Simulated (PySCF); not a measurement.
Match the calculated data to a structure.

All candidates are C3H9FSSi.

| technique | computed result |
| --- | --- |
| Dipole | 2.67 D [wB97X-D/def2-SVPD] |
| Rotational structure | rotational constants A, B, C: 3.872, 0.970, 0.817 GHz [GFN2-xTB] |
| NMR, other nuclei | isotropic shieldings of nuclei other than C and H, by class: 471 (1 F), 398 (1 Si), 537 (1 S) ppm [GIAO PBE0/pcSseg-1] |
| 13C NMR | chemical shifts (computed TMS as zero) by class: 79.9 (1 C), 29.3 (1 C), 23.6 (1 C) ppm [GIAO PBE0/pcSseg-1] |
| Triplet | lowest triplet excitation (Tamm–Dancoff): 5.18 eV [TDA wB97X-D/def2-SVPD] |
| 1H NMR | chemical shifts (computed TMS as zero) by class: 5.08 (2 H), 4.10 (2 H), 2.68 (2 H), 1.60 (1 H), 1.18 (2 H) ppm [GIAO PBE0/pcSseg-1] |
| UV, strongest line | among the 8 lowest singlet transitions: S5 at 7.63 eV (162 nm, f = 0.053) [TDDFT wB97X-D/def2-SVPD] |

The electronic properties come from PySCF, for the isolated species, density fitting. Levels stand in brackets. The structure is a single GFN2-xTB conformer in the gas phase; no vibrational or solvent corrections. NMR classes are plain means over equivalent atoms (diastereotopic ones count apart unless rotation or inversion swaps them), as if these changed places fast.

Question: Which candidate is it?
A. `FC[SiH2]CCS`
B. `FCCCS[SiH3]`
C. `CC(C)[Si@@H](F)S`
D. `CS[C@](C)(F)[SiH3]`

Answer: A. It is `FC[SiH2]CCS`. Numbering: `[F:1][CH2:2][SiH2:3][CH2:4][CH2:5][SH:6]`. Its formula, C3H9FSSi, gives 0 degrees of unsaturation, so no ring and no π bond. 3 carbons fall into 3 classes; from least to most shielded: sp3 C–F carbon [C2] (79.9 ppm), sp3 carbon bound to sulfur [C5] (29.3 ppm), sp3 carbon bound to silicon [C4] (23.6 ppm). Hydrogen classes from least to most shielded: 2 H on an sp3 C–F carbon, C2 (5.08 ppm), 2 H on an SiH2 silicon, Si3 (4.10 ppm), 2 H on an sp3 carbon bound to sulfur, C5 (2.68 ppm), 1 H on a thiol sulfur, S6 (1.60 ppm), 2 H on an sp3 carbon bound to silicon, C4 (1.18 ppm, a mean of values up to 0.6 ppm apart in this geometry). The other shieldings belong to: 471 ppm, alkyl fluorine [F1]; 398 ppm, SiH2 silicon [Si3]; 537 ppm, thiol sulfur [S6]. The optimised geometry has point group C1 and is an asymmetric top.

The others, at the same levels:
- `CC(C)[Si@@H](F)S` fails: its computed 13C shifts are 23.7 (1 C), 18.2 (1 C), 16.4 (1 C) ppm, 1H shifts are 5.50 (1 H), 1.36 (1 H), 1.22 (3 H), 0.97 (3 H), 0.73 (1 H) ppm and lowest triplet excitation (Tamm–Dancoff) is 5.89 eV (against 5.18 eV).
- `FCCCS[SiH3]` fails: its computed 13C shifts are 86.3 (1 C), 39.4 (1 C), 34.1 (1 C) ppm, 1H shifts are 4.72 (2 H), 4.64 (3 H), 2.66 (2 H), 1.81 (2 H) ppm and rotational constant A is 4.117 GHz (against 3.872 GHz).
- `CS[C@](C)(F)[SiH3]` fails: its computed 13C shifts are 102.9 (1 C), 27.8 (1 C), 12.5 (1 C) ppm, 1H shifts are 4.05 (3 H), 2.36 (3 H), 1.89 (3 H) ppm and rotational constant A is 3.387 GHz (against 3.872 GHz).

Each candidate is one conformer, not necessarily the lowest. Dipoles, sizes and rotational constants follow the conformer. The torsions of the flexible species, by atom-mapped SMILES:
- `[F:1][CH2:2][SiH2:3][CH2:4][CH2:5][SH:6]`: F1–C2–Si3–C4 64°, C2–Si3–C4–C5 -61°, Si3–C4–C5–S6 178°, H–S6–C5–C4 64°
- `[CH3:1][CH:2]([CH3:3])[Si@@H:4]([F:5])[SH:6]`: C1–C2–Si4–F5 -173°, H–S6–Si4–C2 -149°
- `[F:1][CH2:2][CH2:3][CH2:4][S:5][SiH3:6]`: F1–C2–C3–C4 -66°, C2–C3–C4–S5 -178°, C3–C4–S5–Si6 -75°
- `[CH3:1][S:2][C@:3]([CH3:4])([F:5])[SiH3:6]`: C1–S2–C3–C4 63°

Cost: 8 timed runs behind this (inputs of 15 atoms) took 25 to 93 s of wall time each (median 43 s), on one thread of various Arm Neoverse and Intel Xeon processors. Among them: PBE0/pcSseg-1 NMR shielding (4 runs), 25 to 35 s each; TDDFT PBE0/def2-SVPD, 56 s; TDDFT wB97X-D/def2-SVPD (2 runs), 52 to 79 s each. The times give a sense of scale, and aren't a controlled comparison. The hosts were shared with other jobs, which can slow a run.
